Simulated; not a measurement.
Geometry optimisation, DFT LDA, scalar-relativistic, plane waves, PAW.

Input file:

```yaml
crystal:
  lattice:
    - [7.53, 0.0, 0.0]
    - [-3.765, 6.521171, 0.0]
    - [0.0, 0.0, 12.0]
  atoms:
    - { symbol: B, position: [0.0, 0.0, 0.08333333] }
    - { symbol: "N", position: [0.22222222, 0.11111112, 0.08333333] }
    - { symbol: B, position: [1.0e-08, 0.33333335, 0.08333333] }
    - { symbol: "N", position: [0.22222223, 0.44444446, 0.08333333] }
    - { symbol: B, position: [1.0e-08, 0.6666667, 0.08333333] }
    - { symbol: "N", position: [0.22222224, 0.77777781, 0.08333333] }
    - { symbol: B, position: [0.33333333, 0.0, 0.08333333] }
    - { symbol: "N", position: [0.55555556, 0.11111112, 0.08333333] }
    - { symbol: B, position: [0.33333334, 0.33333335, 0.08333333] }
    - { symbol: "N", position: [0.55555557, 0.44444446, 0.08333333] }
    - { symbol: B, position: [0.33333335, 0.6666667, 0.08333333] }
    - { symbol: "N", position: [0.55555557, 0.77777781, 0.08333333] }
    - { symbol: B, position: [0.66666667, 0.0, 0.08333333] }
    - { symbol: "N", position: [0.88888889, 0.11111112, 0.08333333] }
    - { symbol: B, position: [0.66666667, 0.33333335, 0.08333333] }
    - { symbol: "N", position: [0.8888889, 0.44444446, 0.08333333] }
    - { symbol: B, position: [0.66666668, 0.6666667, 0.08333333] }
    - { symbol: "N", position: [0.88888891, 0.77777781, 0.08333333] }
    - { symbol: B, position: [0.29629631, 0.81481485, 0.21] }
    - { symbol: H, position: [0.42192336, 0.99225079, 0.224875] }
    - { symbol: H, position: [0.11886374, 0.76300487, 0.224875] }
    - { symbol: H, position: [0.34810184, 0.68918889, 0.224875] }
basis:
  ecutwfc: 420.0
kpoints:
  mp_grid: { grid: [2, 2, 1] }
hamiltonian:
  xc: lda
  pseudopotentials: { kind: paw, paw: { folder: soft_1 } }
scf:
  occupations: { method: gaussian, width: 0.02 }
  lower_state_search: "off"
relax:
  f_tol: 0.03
  max_steps: 60
  adjacent_minimum: "off"
```

Launched with:

```bash
$ dft run input.yaml --threads 1 --pin off --max-ram 3072MiB --backend cpu --events-out ev --progress --plain --runs-dir out
```

Where does it end, and by what steps?

The forces met the threshold. The force dipped under the threshold on the way, but the program's further checks kept it going. Limits of this set-up: slab without dipole correction, PAW files made for another functional. After 7 steps the energy has fallen by 1.930 eV; H20 moved furthest, 0.76 Å.

```json
{"step": "0", "energy less start (eV)": "0.0000", "largest force component (eV/Å)": "2.947", "accepted": "yes"}
{"step": "1", "energy less start (eV)": "-1.1672", "largest force component (eV/Å)": "1.443", "accepted": "yes"}
{"step": "2", "energy less start (eV)": "-1.6313", "largest force component (eV/Å)": "0.655", "accepted": "yes"}
{"step": "3", "energy less start (eV)": "-1.8353", "largest force component (eV/Å)": "0.614", "accepted": "yes"}
{"step": "4", "energy less start (eV)": "-1.9179", "largest force component (eV/Å)": "0.145", "accepted": "yes"}
{"step": "5", "energy less start (eV)": "-1.9264", "largest force component (eV/Å)": "0.159", "accepted": "yes"}
{"step": "6", "energy less start (eV)": "-1.9303", "largest force component (eV/Å)": "0.014", "accepted": "yes"}
{"step": "7", "energy less start (eV)": "-1.9303", "largest force component (eV/Å)": "0.015", "accepted": "yes"}
```

```xyz
22
Lattice="7.5300 0.0000 0.0000 -3.7650 6.5212 0.0000 0.0000 0.0000 12.0000" Properties=species:S:1:pos:R:3
B 0.074 0.045 0.884
N 1.327 0.771 0.889
B -1.180 2.217 0.883
N 0.076 2.939 0.887
B -2.461 4.377 0.980
N -1.181 5.116 1.089
B 2.585 0.074 0.981
N 3.842 0.772 0.886
B 1.330 2.218 0.886
N 2.585 2.942 0.894
B 0.100 4.377 0.982
N 1.333 5.117 0.888
B 5.096 0.045 0.883
N 6.350 0.769 0.867
B 3.839 2.218 0.885
N 5.093 2.939 0.888
B 2.584 4.390 0.885
N 3.836 5.117 0.887
B -1.174 5.115 2.800
H -1.159 6.284 3.130
H -2.191 4.542 3.135
H -0.166 4.519 3.125
```

The run took 38 s on 1 thread of Arm Neoverse V2, on a shared host, peak memory 0.59 GiB.
